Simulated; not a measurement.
Reactions of `CC=C(F)OC`.

Computed with an electronic-structure code on PBE0-D4/def2-TZVP structures; ΔE is electronic, products minus reactants. CBS: MP2 limit from def2 TZ/QZ plus the TZ coupled-cluster correction, frozen cores. This one scheme is used for every species, atoms too. Double bonds are as drawn, so ΔE can hold a change between cis and trans. Functionals use def2-TZVPP. No spin–orbit coupling; open shells (•) take unrestricted orbitals. Spin–orbit coupling would lower the free atoms: a little for C, F, O. Each species was taken in one conformer, which may not be the lowest.

```json
{"reaction": "`C/C=C(\\F)OC` + `[AlH3]` → `CO/C(F)=[CH]/[AlH2]` + CH₄", "ωB97X-V (eV)": "-0.79", "ωB97M-V (eV)": "-0.83", "CCSD/CBS(def2) (eV)": "-0.78", "CCSD(T)/CBS(def2) (eV)": "-0.80"}
{"reaction": "`C/C=C(\\F)OC` → 4 C• + F• + 7 H• + O•", "ωB97X-V (eV)": "54.72", "ωB97M-V (eV)": "54.83", "CCSD/CBS(def2) (eV)": "53.71", "CCSD(T)/CBS(def2) (eV)": "54.58"}
{"reaction": "`C/C=C(\\F)OC` + NH₃ → `C/C=C(\\N)F` + CH₃OH", "ωB97X-V (eV)": "0.02", "ωB97M-V (eV)": "0.02", "CCSD/CBS(def2) (eV)": "0.00", "CCSD(T)/CBS(def2) (eV)": "0.01"}
{"reaction": "`C/C=C(\\F)OC` → `FC1CCOC1`", "ωB97X-V (eV)": "-0.65", "ωB97M-V (eV)": "-0.56", "CCSD/CBS(def2) (eV)": "-0.60", "CCSD(T)/CBS(def2) (eV)": "-0.58"}
{"reaction": "`C/C=C(\\F)OC` + H–F → `CO/C(F)=C/F` + CH₄", "ωB97X-V (eV)": "0.58", "ωB97M-V (eV)": "0.60", "CCSD/CBS(def2) (eV)": "0.73", "CCSD(T)/CBS(def2) (eV)": "0.73"}
{"reaction": "`C/C=C(\\F)OC` + H₂ → `C/C=C\\F` + CH₃OH", "ωB97X-V (eV)": "-0.52", "ωB97M-V (eV)": "-0.54", "CCSD/CBS(def2) (eV)": "-0.67", "CCSD(T)/CBS(def2) (eV)": "-0.61"}
```

Largest T1 diagnostic: 0.013, for `CO/C(F)=[CH]/[AlH2]`.

Wall-clock times of runs on species here (2 to 13 atoms): B97M-V/def2-TZVPP single point (8 runs), 0.15 to 14 s each; wB97X-V/def2-TZVPP single point (12 runs), 0.15 to 16 s each; wB97M-V/def2-TZVPP single point (12 runs), 0.15 to 23 s each; CCSD(T)/def2-TZVPP single point (12 runs), 0.1 s to 8.5 min each. They ran on 2 to 4 threads of various AMD EPYC and Arm Neoverse processors (where recorded). Some hosts were shared, so the times are rough. The program was a development build.
